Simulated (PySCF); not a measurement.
# ³³S chemical shifts

PySCF calculation with shielding tensors at PBE0/pcSseg-1 (GIAO) and GFN2-xTB structure; averaged over atoms made equivalent by symmetry, fast rotation or ring inversion, a single conformation, no solvent, no relativistic terms.

Shieldings were converted by a linear fit to measured shifts: ³³S (scatter 33.3 ppm rms vs sulfate, solution or neat liquid). Occasional misses reach two or three times the rms, and more in compound classes unlike the fitted ones.

**Question.** Give the ³³S shifts of `C=C(C)[C@@H]1[SiH2][C@H]1SC`, `CSC1=CC=C[Si@H]1Cl`, `C#CC[C@@](C)([SiH3])SC`.

**Answer.** 
| compound | environment | δ (ppm) |
| --- | --- | --- |
| C=C(C)[C@@H]1[SiH2][C@H]1SC | sulfide sulfur | -309 |
| CSC1=CC=C[Si@H]1Cl | sulfide sulfur | -272 |
| C#CC[C@@](C)([SiH3])SC | sulfide sulfur | -285 |

**Question.** Match the shifts 540, -300, -469, -599 ppm to `C=C[Si@@H]1C[C@H]1SCC`, `CS[Si]1(C)CC=CC1`, `C[P@H](=S)C1CCCCC1`, `CCCOC(Cl)=C=S`.

**Answer.** 540: CCCOC(Cl)=C=S (thione sulfur); -300: C=C[Si@@H]1C[C@H]1SCC (sulfide sulfur); -469: CS[Si]1(C)CC=CC1 (sulfur bonded to C, Si); -599: C[P@H](=S)C1CCCCC1 (sulfur bonded to P).

Run times: 7 timed runs behind this (PBE0/pcSseg-1 NMR shielding; inputs of 15 to 24 atoms) needed 19 s to 2.6 min of wall time each (median 76 s), on one thread of various AMD EPYC, Arm Neoverse and Intel Xeon processors (where recorded). Some hosts were shared with other jobs.
